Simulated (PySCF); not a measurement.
Job file and geometry (Å, from GFN2-xTB) of an NMR shielding run on `C[SiH2][Si@H](O[SiH3])N(C)[SiH3]`, C2H15NOSi4, GIAO PBE0/pcSseg-1 NMR shielding, non-relativistic, gas phase (PySCF 2.14.0, density-fitted response routines); density fitting, a coarse starting grid and PySCF grid level 2 are the driver's defaults:

```
$ OMP_NUM_THREADS=1 python probes_run.py task.json out

{"job": {"kind": "nmr", "xc": "PBE0", "basis": "pcSseg-1"}, "charge": 0, "multiplicity": 1}
C      2.444098    -1.913821     0.640538
Si     2.246755    -0.084720     0.156311
Si     0.292563     0.279857    -0.991796
O     -0.049178     1.873856    -0.932352
Si    -0.474956     3.234923    -0.172150
N     -1.026242    -0.652968    -0.330856
C     -2.028880    -1.193718    -1.226946
Si    -1.484595    -0.600940     1.336615
H      1.624049    -2.240316     1.274280
H      3.370027    -2.089637     1.179496
H      2.450932    -2.552422    -0.238596
H      3.425528     0.274832    -0.658080
H      2.408188     0.716931     1.386156
H      0.252225     0.031631    -2.437281
H      0.769865     3.911366     0.193592
H     -1.252182     3.989960    -1.153831
H     -1.267941     2.906013     1.013842
H     -1.578702    -1.458443    -2.182143
H     -2.471780    -2.091025    -0.792839
H     -2.833252    -0.476453    -1.415519
H     -2.644481     0.272608     1.568634
H     -0.321225    -0.136882     2.087869
H     -1.855569    -1.973647     1.705134
```

Task: What does the program print?

Result: 
```
coarse grid: 20120 points
cycle   1  E = -1372.2847271134  dE =  5.071e-01  |g| = 8.751e-01  |ddm| = 4.255e+00
cycle   2  E = -1372.0459721106  dE =  2.388e-01  |g| = 1.400e+00  |ddm| = 2.036e+00
cycle   3  E = -1372.4267678054  dE = -3.808e-01  |g| = 1.263e-01  |ddm| = 1.504e+00
cycle   4  E = -1372.4293177564  dE = -2.550e-03  |g| = 6.214e-02  |ddm| = 1.666e-01
cycle   5  E = -1372.4301928684  dE = -8.751e-04  |g| = 1.491e-02  |ddm| = 5.997e-02
cycle   6  E = -1372.4302347559  dE = -4.189e-05  |g| = 5.595e-03  |ddm| = 1.818e-02
cycle   7  E = -1372.4302415341  dE = -6.778e-06  |g| = 6.487e-04  |ddm| = 4.901e-03
final grid: 172904 points
cycle   8  E = -1372.4821663186  dE = -2.142e-05  |g| = 1.013e-02  |ddm| = 2.606e-02
cycle   9  E = -1372.4821398992  dE =  2.642e-05  |g| = 1.521e-02  |ddm| = 1.977e-02
cycle  10  E = -1372.4821874227  dE = -4.752e-05  |g| = 1.570e-03  |ddm| = 1.283e-02
cycle  11  E = -1372.4821879157  dE = -4.930e-07  |g| = 2.369e-04  |ddm| = 1.302e-03
cycle  12  E = -1372.4821879283  dE = -1.259e-08  |g| = 5.189e-05  |ddm| = 2.798e-04
cycle  13  E = -1372.4821879289  dE = -6.253e-10  |g| = 2.198e-05  |ddm| = 1.008e-04
converged SCF energy = -1372.4821879289

GIAO shielding tensors (ppm)
atom      isotropic    diamagn.    paramagn.     s11        s22        s33       span
  0 C      197.356     254.347     -56.991    191.213    198.572    202.282     11.069
  1 Si     437.266     883.266    -446.000    412.095    415.636    484.069     71.974
  2 Si     352.196     882.926    -530.730    335.894    343.736    376.957     41.063
  3 O      283.416     403.380    -119.964    194.052    288.064    368.132    174.080
  4 Si     394.413     880.967    -486.554    357.120    362.761    463.359    106.239
  5 N      229.913     333.732    -103.819    180.055    253.237    256.448     76.394
  6 C      146.872     241.735     -94.863    124.428    128.497    187.691     63.264
  7 Si     399.781     883.495    -483.714    348.645    378.208    472.491    123.846
  8 H       31.688      33.638      -1.950     26.267     30.729     38.068     11.801
  9 H       31.489      28.566       2.922     26.354     27.998     40.113     13.759
 10 H       31.832      31.505       0.326     27.363     29.152     38.980     11.617
 11 H       27.896      30.690      -2.794     24.139     26.249     33.300      9.161
 12 H       27.692      32.267      -4.575     24.587     26.280     32.209      7.622
 13 H       26.414      32.033      -5.618     23.799     24.608     30.836      7.037
 14 H       26.573      29.792      -3.219     22.829     25.129     31.763      8.934
 15 H       26.609      28.962      -2.354     23.036     24.575     32.216      9.180
 16 H       26.553      31.414      -4.861     22.575     26.587     30.499      7.924
 17 H       28.619      29.501      -0.882     23.860     26.999     34.997     11.137
 18 H       28.931      28.957      -0.027     24.515     26.613     35.664     11.148
 19 H       28.480      28.743      -0.263     23.335     26.227     35.876     12.541
 20 H       26.923      31.434      -4.511     23.106     25.231     32.433      9.327
 21 H       26.958      33.881      -6.923     23.491     27.211     30.171      6.680
 22 H       27.068      31.391      -4.323     23.557     25.084     32.562      9.005
```

Task: Turn these shieldings into chemical shifts. δ = σ(ref) − σ, references computed at the same level: TMS for ¹³C (σ = 186.93 ppm) and ²⁹Si (σ = 349.16 ppm) and ¹H (σ = 31.72 ppm); ¹⁷O (σ = 336.08 ppm) against H2O; NH3 for ¹⁵N (σ = 267.73 ppm).

Result: Averaging equivalent atoms: C 6: 40.1; C 0: -10.4; Si 2: -3.0; Si 4: -45.3; Si 7: -50.6; Si 1: -88.1; O 3: 52.7; N 5: 37.8; H 13: 5.30; H 14/15/16: 5.14; H 20/21/22: 4.73; H 12: 4.02; H 11: 3.82; H 17/18/19: 3.04; H 8/9/10: 0.05 ppm. Experimental scales use liquid or dissolved standards, which lie at an offset from isolated NH3 (liquid NH3: subtract about 20 ppm) and H2O (liquid H2O: subtract about 36 ppm).

Size and cost of the density-fitted run: 239 basis functions, 70 s wall time on 1 thread of an Arm Neoverse V1, shared host; peak memory 1.1 GiB.
